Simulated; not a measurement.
Nudged elastic band run: BF₃H₂OZn

The input (input.yaml):

```yaml
crystal:
  periodic: [false, false, false]
  atoms:
    - { symbol: B, position_ang: [-0.538022, -1.523316, 0.222305] }
    - { symbol: O, position_ang: [-0.035123, -0.280394, 0.073131] }
    - { symbol: F, position_ang: [-1.45287, -1.961049, -0.622989] }
    - { symbol: F, position_ang: [-0.139128, -2.324189, 1.198544] }
    - { symbol: Zn, position_ang: [0.393339, 1.926761, -0.61351] }
    - { symbol: H, position_ang: [-0.301562, 2.585193, -1.791307] }
    - { symbol: F, position_ang: [1.420777, 1.522809, 0.823773] }
    - { symbol: H, position_ang: [0.652392, 0.054186, 0.710152] }
basis:
  gaussian: { orbitals: def2-SVP }
hamiltonian:
  xc: b3lyp
neb:
  order_check: false
  images: 5
  f_tol: 0.05
  max_iterations: 60
  final_atoms:
    - { symbol: B, position_ang: [-0.61990817, -0.74622751, -0.12224572] }
    - { symbol: O, position_ang: [0.81058767, -0.56405618, 0.13185354] }
    - { symbol: F, position_ang: [-0.93305352, -1.42431872, -1.24049282] }
    - { symbol: F, position_ang: [-1.35129916, -1.02338756, 0.9783889] }
    - { symbol: Zn, position_ang: [0.42098156, 1.4304669, -0.14735809] }
    - { symbol: H, position_ang: [-0.98822871, 0.65172465, -0.48802484] }
    - { symbol: F, position_ang: [1.4747986, 2.81304984, 0.0733754] }
    - { symbol: H, position_ang: [1.18592472, -1.13725043, 0.81460262] }
  initial_path:
    images:
      - { positions_ang: [[-0.538022, -1.523316, 0.222305], [-0.035123, -0.280394, 0.073131], [-1.45287, -1.961049, -0.622989], [-0.139128, -2.324189, 1.198544], [0.393339, 1.926761, -0.61351], [-0.301562, 2.585193, -1.791307], [1.420777, 1.522809, 0.823773], [0.652392, 0.054186, 0.710152]] }
      - { positions_ang: [[-0.62607701, -1.29075899, 0.09798719], [0.26036746, -0.32281339, 0.11573342], [-1.27025405, -1.86002672, -0.80216873], [-0.58722915, -1.90803077, 1.11417613], [0.42217614, 1.85703127, -0.47678408], [-0.57779598, 1.91658423, -1.40040155], [1.49037782, 1.95060573, 0.69203367], [0.88823777, -0.34259037, 0.65952296]] }
      - { positions_ang: [[-0.71413202, -1.05820198, -0.02633062], [0.55585791, -0.36523278, 0.15833585], [-1.0876381, -1.75900443, -0.98134846], [-1.0353303, -1.49187254, 1.02980825], [0.45101329, 1.78730154, -0.34005816], [-0.85402997, 1.24797546, -1.00949611], [1.55997864, 2.37840247, 0.56029433], [1.12408354, -0.73936673, 0.60889391]] }
      - { positions_ang: [[-0.80218703, -0.82564497, -0.15064843], [0.85134837, -0.40765218, 0.20093827], [-0.90502214, -1.65798215, -1.16052819], [-1.48343145, -1.07571431, 0.94544038], [0.47985043, 1.71757182, -0.20333224], [-1.13026395, 0.57936668, -0.61859066], [1.62957946, 2.8061992, 0.428555], [1.35992931, -1.1361431, 0.55826487]] }
      - { positions_ang: [[-0.74142741, -0.79917248, -0.14118086], [0.83776147, -0.45978684, 0.17791003], [-0.91436593, -1.58009434, -1.18718306], [-1.43938735, -1.05827206, 0.95642322], [0.46022748, 1.62187018, -0.18467419], [-1.08291887, 0.603486, -0.57506872], [1.57798584, 2.80848274, 0.3101618], [1.30192778, -1.13651221, 0.64371079]] }
      - { positions_ang: [[-0.68066779, -0.7727, -0.13171329], [0.82417457, -0.51192151, 0.15488178], [-0.92370973, -1.50220653, -1.21383794], [-1.39534325, -1.04082981, 0.96740606], [0.44060452, 1.52616854, -0.16601614], [-1.03557379, 0.62760533, -0.53154678], [1.52639222, 2.81076629, 0.1917686], [1.24392625, -1.13688132, 0.7291567]] }
      - { positions_ang: [[-0.61990817, -0.74622751, -0.12224572], [0.81058767, -0.56405618, 0.13185354], [-0.93305352, -1.42431872, -1.24049282], [-1.35129916, -1.02338756, 0.9783889], [0.42098156, 1.4304669, -0.14735809], [-0.98822871, 0.65172465, -0.48802484], [1.4747986, 2.81304984, 0.0733754], [1.18592472, -1.13725043, 0.81460262]] }
```

Command:

```bash
$ dft run input.yaml --threads 2 --pin off --max-ram 3072MiB --backend cpu --events-out ev --progress --plain --runs-dir out
```

Output, in part (warnings, iteration lines, the closing report on the highest movable image, with atoms numbered from 0):

```
NEB end point (image 0): max|allowed force component| = 2.775e-2 eV/Å (the criterion of neb.relax_end_points is 1.000e-2)
NEB end point (image 6): max|allowed force component| = 1.813e-2 eV/Å (the criterion of neb.relax_end_points is 1.000e-2)
NEB iter   1: max|band force component| = 1.032e1 eV/Å  barrier→ = 4.0908 eV  barrier← = 3.3026 eV  Δτ_max = 0.1958 Å  (197 SCF iters)
NEB iter   2: max|band force component| = 3.448e0 eV/Å  barrier→ = 1.5561 eV  barrier← = 0.7679 eV  Δτ_max = 0.1975 Å  (175 SCF iters)
NEB iter   3: max|band force component| = 4.586e0 eV/Å  barrier→ = 1.3864 eV  barrier← = 0.5982 eV  Δτ_max = 0.1015 Å  (172 SCF iters)
NEB iter   4: max|band force component| = 2.324e0 eV/Å  barrier→ = 1.0605 eV  barrier← = 0.2723 eV  Δτ_max = 0.1998 Å  (166 SCF iters)
NEB iter   5: max|band force component| = 1.471e0 eV/Å  barrier→ = 0.8760 eV  barrier← = 0.0878 eV  Δτ_max = 0.2000 Å  (155 SCF iters)
NEB iter   6: max|band force component| = 1.619e0 eV/Å  barrier→ = 0.8134 eV  barrier← = 0.0253 eV  Δτ_max = 0.1016 Å  (163 SCF iters)
NEB iter   7: max|band force component| = 9.723e-1 eV/Å  barrier→ = 0.7882 eV  barrier← = 0.0000 eV  Δτ_max = 0.1019 Å  (150 SCF iters)
NEB iter   8: max|band force component| = 7.795e-1 eV/Å  barrier→ = 0.7882 eV  barrier← = 0.0000 eV  Δτ_max = 0.1003 Å  (153 SCF iters)
NEB iter   9: max|band force component| = 7.172e-1 eV/Å  barrier→ = 0.7882 eV  barrier← = 0.0000 eV  Δτ_max = 0.0995 Å  (157 SCF iters)
NEB iter  10: max|band force component| = 3.914e-1 eV/Å  barrier→ = 0.5928 eV  barrier← = -0.1954 eV  CI = image 5  Δτ_max = 0.1000 Å  (158 SCF iters)
NEB iter  11: max|band force component| = 3.174e-1 eV/Å  barrier→ = 0.6654 eV  barrier← = -0.1227 eV  CI = image 5  Δτ_max = 0.0997 Å  (153 SCF iters)
NEB iter  12: max|band force component| = 2.318e-1 eV/Å  barrier→ = 0.7484 eV  barrier← = -0.0397 eV  CI = image 5  Δτ_max = 0.0998 Å  (157 SCF iters)
NEB iter  13: max|band force component| = 3.782e-1 eV/Å  barrier→ = 0.7776 eV  barrier← = -0.0106 eV  CI = image 5  Δτ_max = 0.0502 Å  (158 SCF iters)
NEB iter  14: max|band force component| = 2.608e-1 eV/Å  barrier→ = 0.7814 eV  barrier← = -0.0068 eV  CI = image 5  Δτ_max = 0.0502 Å  (158 SCF iters)
NEB iter  15: max|band force component| = 2.468e-1 eV/Å  barrier→ = 0.7902 eV  barrier← = 0.0020 eV  CI = image 5  Δτ_max = 0.0501 Å  (159 SCF iters)
NEB iter  16: max|band force component| = 1.631e-1 eV/Å  barrier→ = 0.7929 eV  barrier← = 0.0048 eV  CI = image 5  Δτ_max = 0.0148 Å  (160 SCF iters)
NEB iter  17: max|band force component| = 9.278e-2 eV/Å  barrier→ = 0.7921 eV  barrier← = 0.0039 eV  CI = image 5  Δτ_max = 0.0146 Å  (139 SCF iters)
NEB iter  18: max|band force component| = 6.035e-2 eV/Å  barrier→ = 0.7909 eV  barrier← = 0.0027 eV  CI = image 5  Δτ_max = 0.0303 Å  (139 SCF iters)
NEB iter  19: max|band force component| = 8.209e-2 eV/Å  barrier→ = 0.7905 eV  barrier← = 0.0023 eV  CI = image 5  Δτ_max = 0.0139 Å  (130 SCF iters)
NEB iter  20: max|band force component| = 7.455e-2 eV/Å  barrier→ = 0.7901 eV  barrier← = 0.0019 eV  CI = image 5  Δτ_max = 0.0055 Å  (129 SCF iters)
NEB iter  21: max|band force component| = 6.402e-2 eV/Å  barrier→ = 0.7897 eV  barrier← = 0.0015 eV  CI = image 5  Δτ_max = 0.0100 Å  (117 SCF iters)
NEB iter  22: max|band force component| = 3.217e-2 eV/Å  barrier→ = 0.7892 eV  barrier← = 0.0010 eV  CI = image 5  Δτ_max = 0.0000 Å  (272 SCF iters)
Total energy: -59317.27017148 eV, -2179.8694721120 hartree
Atom 0 at    -0.587874    -0.798996    -0.121545 Å, force    -0.025887     0.011984     0.000735 eV/Å
Atom 1 at     0.815329    -0.584646     0.128004 Å, force     0.032726    -0.016595    -0.005427 eV/Å
Atom 2 at    -0.915136    -1.392651    -1.275079 Å, force     0.005739    -0.004663    -0.006462 eV/Å
Atom 3 at    -1.340597    -1.079926     0.955772 Å, force     0.004437    -0.007236     0.004131 eV/Å
Atom 4 at     0.363648     1.464022    -0.177832 Å, force    -0.005479    -0.001304    -0.000048 eV/Å
Atom 5 at    -1.019354     0.701661    -0.476577 Å, force    -0.005605     0.005726     0.002278 eV/Å
Atom 6 at     1.518193     2.756993     0.076205 Å, force     0.004844     0.001348    -0.000235 eV/Å
Atom 7 at     1.165594    -1.066456     0.891151 Å, force    -0.010775     0.010740     0.005028 eV/Å
Dipole moment:     0.060910    -0.185843     0.199104 e Å
```

It converged. The top lies less than 8 meV above the higher end, about what the thresholds resolve: that end is a shoulder or a very shallow well. A vibrational analysis at the climbing image gives one clearly imaginary mode, 120i cm⁻¹: a first-order saddle point.

Final band:

```tsv
image	path coordinate (Å)	energy (kcal/mol)
0	0.00	0.0
1	0.94	0.6
2	1.89	3.4
3	2.83	8.1
4	3.77	11.8
5	4.72	18.2
6	4.90	18.2
```

The run took 5.5 min on 2 threads of Arm Neoverse V2, with other jobs on the host, peak memory 0.27 GiB.
